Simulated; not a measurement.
Relaxation of [TeO3F]− (start shape: trigonal monopyramidal, O at the apex). Method: PBE0-D3(BJ)/def2-TZVPD with def2 ECPs, restricted.

Input:
```yaml
crystal:
  periodic: [false, false, false]
  atoms:
    - { symbol: Te, position_ang: [0.0118, 0.0205, -0.3809] }
    - { symbol: O, position_ang: [0.0118, 0.0205, 1.5238] }
    - { symbol: O, position_ang: [1.9165, 0.0205, -0.3809] }
    - { symbol: O, position_ang: [-0.9405, 1.67, -0.3809] }
    - { symbol: F, position_ang: [-0.9997, -1.7315, -0.3809] }
basis:
  gaussian: { orbitals: def2-TZVPD }
hamiltonian:
  xc: pbe0
  dispersion: d3bj
total_charge: -1
magnetization:
  spin_polarized: false
relax:
  f_tol: 0.004
  max_steps: 150
  escape_saddle: false
```

Output:

```
[...]
integrals: 0.15 GiB planned
1226 factors; their error is unknown
mean field: 1.32 GiB planned
mean field evaluation 1: about -16129.7632 eV, gradient 8.1e1 eV
mean field evaluation 2: about -15945.6605 eV, gradient 2.6e2 eV
mean field evaluation 4: about -16139.9425 eV, gradient 4.3e1 eV
mean field evaluation 8: about -16143.4047 eV, gradient 9.7e-1 eV
mean field evaluation 16: about -16143.5765 eV, gradient 6.9e-2 eV
mean field evaluation 32: about -16143.5765 eV, gradient 1.8e-4 eV
mean field -16143.57648526 eV, -593.2654933242 hartree, gradient 1.3e-6 eV, S^2 0.000000; 4 other end points of the search recorded, 0 dependent functions left out
the calculation of the forces begins
reference -16143.57652482 eV, -593.2654947779 hartree; 29, 29 occupied and 190, 190 virtual orbitals, 1226 factors
relax step   1: F+E_penalty+E_count = -16143.66665597 eV  Δ(F+E_penalty+E_count) = +0.000e0 eV  max|allowed force component| = 8.179e0 eV/Å  Δτ_max = 0.0000 Å  (179 SCF iters, accepted)
these checks for a lower state are left out or cut short: starts, cluster_reference, orbital_swaps, neighbouring_geometries, increment
integrals: 0.15 GiB planned
1226 factors; their error is unknown
mean field: 1.33 GiB planned
mean field evaluation 64: about -16145.2915 eV, gradient 4.7e-1 eV
mean field -16145.29189207 eV, -593.3285333616 hartree, gradient 1.7e-5 eV, S^2 0.000000; 0 other end points of the search recorded, 0 dependent functions left out
the calculation of the forces begins
reference -16145.29193311 eV, -593.3285348700 hartree; 29, 29 occupied and 190, 190 virtual orbitals, 1226 factors
relax step   2: F+E_penalty+E_count = -16145.38211906 eV  Δ(F+E_penalty+E_count) = -1.715e0 eV  max|allowed force component| = 2.672e0 eV/Å  Δτ_max = 0.1943 Å  (54 SCF iters, accepted)
these checks for a lower state are left out or cut short: starts, cluster_reference, orbital_swaps, neighbouring_geometries, increment
integrals: 0.15 GiB planned
1226 factors; their error is unknown
mean field: 1.33 GiB planned
mean field -16146.40579206 eV, -593.3694684311 hartree, gradient 2.4e-5 eV, S^2 0.000000; 0 other end points of the search recorded, 0 dependent functions left out
the calculation of the forces begins
reference -16146.40583332 eV, -593.3694699476 hartree; 29, 29 occupied and 190, 190 virtual orbitals, 1226 factors
relax step   3: F+E_penalty+E_count = -16146.49685315 eV  Δ(F+E_penalty+E_count) = -1.115e0 eV  max|allowed force component| = 1.902e0 eV/Å  Δτ_max = 0.1950 Å  (40 SCF iters, accepted)
these checks for a lower state are left out or cut short: starts, cluster_reference, orbital_swaps, neighbouring_geometries, increment
integrals: 0.15 GiB planned
1226 factors; their error is unknown
mean field: 1.34 GiB planned
mean field -16146.64100472 eV, -593.3781123372 hartree, gradient 1.8e-5 eV, S^2 0.000000; 0 other end points of the search recorded, 0 dependent functions left out
the calculation of the forces begins
reference -16146.64104552 eV, -593.3781138363 hartree; 29, 29 occupied and 190, 190 virtual orbitals, 1226 factors
relax step   4: F+E_penalty+E_count = -16146.73255690 eV  Δ(F+E_penalty+E_count) = -2.357e-1 eV  max|allowed force component| = 9.513e-1 eV/Å  Δτ_max = 0.1731 Å  (40 SCF iters, accepted)
these checks for a lower state are left out or cut short: starts, cluster_reference, orbital_swaps, neighbouring_geometries, increment
integrals: 0.15 GiB planned
1226 factors; their error is unknown
mean field: 1.34 GiB planned
mean field -16146.66708303 eV, -593.3790706973 hartree, gradient 7.9e-6 eV, S^2 0.000000; 0 other end points of the search recorded, 0 dependent functions left out
the calculation of the forces begins
reference -16146.66712389 eV, -593.3790721990 hartree; 29, 29 occupied and 190, 190 virtual orbitals, 1226 factors
relax step   5: F+E_penalty+E_count = -16146.75861529 eV  Δ(F+E_penalty+E_count) = -2.606e-2 eV  max|allowed force component| = 1.824e-1 eV/Å  Δτ_max = 0.0517 Å  (36 SCF iters, accepted)
these checks for a lower state are left out or cut short: starts, cluster_reference, orbital_swaps, neighbouring_geometries, increment
integrals: 0.15 GiB planned
1226 factors; their error is unknown
mean field: 1.34 GiB planned
mean field evaluation 96: about -16146.6691 eV, gradient 1.3e-4 eV
mean field -16146.66913444 eV, -593.3791460851 hartree, gradient 2.0e-5 eV, S^2 0.000000; 0 other end points of the search recorded, 0 dependent functions left out
the calculation of the forces begins
reference -16146.66917521 eV, -593.3791475835 hartree; 29, 29 occupied and 190, 190 virtual orbitals, 1226 factors
relax step   6: F+E_penalty+E_count = -16146.76079726 eV  Δ(F+E_penalty+E_count) = -2.182e-3 eV  max|allowed force component| = 1.036e-1 eV/Å  Δτ_max = 0.0165 Å  (35 SCF iters, accepted)
these checks for a lower state are left out or cut short: starts, cluster_reference, orbital_swaps, neighbouring_geometries, increment
integrals: 0.15 GiB planned
1226 factors; their error is unknown
mean field: 1.34 GiB planned
mean field -16146.66966654 eV, -593.3791656396 hartree, gradient 1.9e-5 eV, S^2 0.000000; 0 other end points of the search recorded, 0 dependent functions left out
the calculation of the forces begins
reference -16146.66970734 eV, -593.3791671391 hartree; 29, 29 occupied and 190, 190 virtual orbitals, 1226 factors
relax step   7: F+E_penalty+E_count = -16146.76127309 eV  Δ(F+E_penalty+E_count) = -4.758e-4 eV  max|allowed force component| = 3.816e-3 eV/Å  Δτ_max = 0.0030 Å  (37 SCF iters, accepted)
integrals: 0.15 GiB planned
1226 factors; their error is unknown
mean field: 1.34 GiB planned
mean field evaluation 128: about -16146.6697 eV, gradient 2.2e-3 eV
mean field -16146.66966654 eV, -593.3791656396 hartree, gradient 1.9e-5 eV, S^2 0.000000; 1 other end points of the search recorded, 0 dependent functions left out
the calculation of the forces begins
reference -16146.66970734 eV, -593.3791671391 hartree; 29, 29 occupied and 190, 190 virtual orbitals, 1226 factors
Total energy: -16146.76131389 eV, -593.3825336176 hartree
Atom 0 at     0.079309     0.137401     0.054489 Å, force    -0.000578    -0.001001    -0.000069 eV/Å
Atom 1 at    -0.036067    -0.062417     1.828201 Å, force     0.001198     0.002074    -0.003816 eV/Å
Atom 2 at     1.705096    -0.081758    -0.658277 Å, force    -0.002808     0.000372     0.002336 eV/Å
Atom 3 at    -0.923368     1.435798    -0.658291 Å, force     0.001726    -0.002245     0.002335 eV/Å
Atom 4 at    -0.825070    -1.429024    -0.565921 Å, force     0.000463     0.000801    -0.000787 eV/Å
Dipole moment:    -0.055776    -0.096607    -0.038205 e Å
```

Vibrations at the relaxed geometry, end of the output:

```
integrals: 0.15 GiB planned
1226 factors; their error is unknown
mean field: 1.34 GiB planned
mean field -16146.66966901 eV, -593.3791657302 hartree, gradient 2.8e-6 eV, S^2 0.000000; 0 other end points of the search recorded, 0 dependent functions left out
the calculation of the forces begins
reference -16146.66970978 eV, -593.3791672285 hartree; 29, 29 occupied and 190, 190 virtual orbitals, 1226 factors
Total energy: -16146.76132863 eV, -593.3825341591 hartree
Atom 0 at     0.079309     0.137401     0.054489 Å, force    -0.001039    -0.001799    -0.000756 eV/Å
Atom 1 at    -0.036067    -0.062417     1.828201 Å, force     0.001281     0.002218    -0.003851 eV/Å
Atom 2 at     1.705096    -0.081758    -0.658277 Å, force    -0.002619     0.000823     0.002549 eV/Å
Atom 3 at    -0.923368     1.435798    -0.658291 Å, force     0.002022    -0.001856     0.002549 eV/Å
Atom 4 at    -0.825070    -1.429024    -0.565921 Å, force     0.000355     0.000614    -0.000491 eV/Å
Dipole moment:    -0.055776    -0.096606    -0.038203 e Å
Vibrations: 222.34 222.57 273.81 287.76 287.76 575.94 833.94 875.44 875.46 cm⁻¹, zero-point energy 0.276177 eV
```

Outcome: the intended bonds are there, in a shape that is four-coordinate with largest angles of 116° and 116°; minimum. Bonds are judged by distance (1.2 times the sum of covalent radii, 1.32 for bridging hydrogen, 1.5 where pieces are held stiffly; atoms across a flat four-ring of two O, N, S or halogen bridges, and doubly bridged s-block atoms, are not joined).
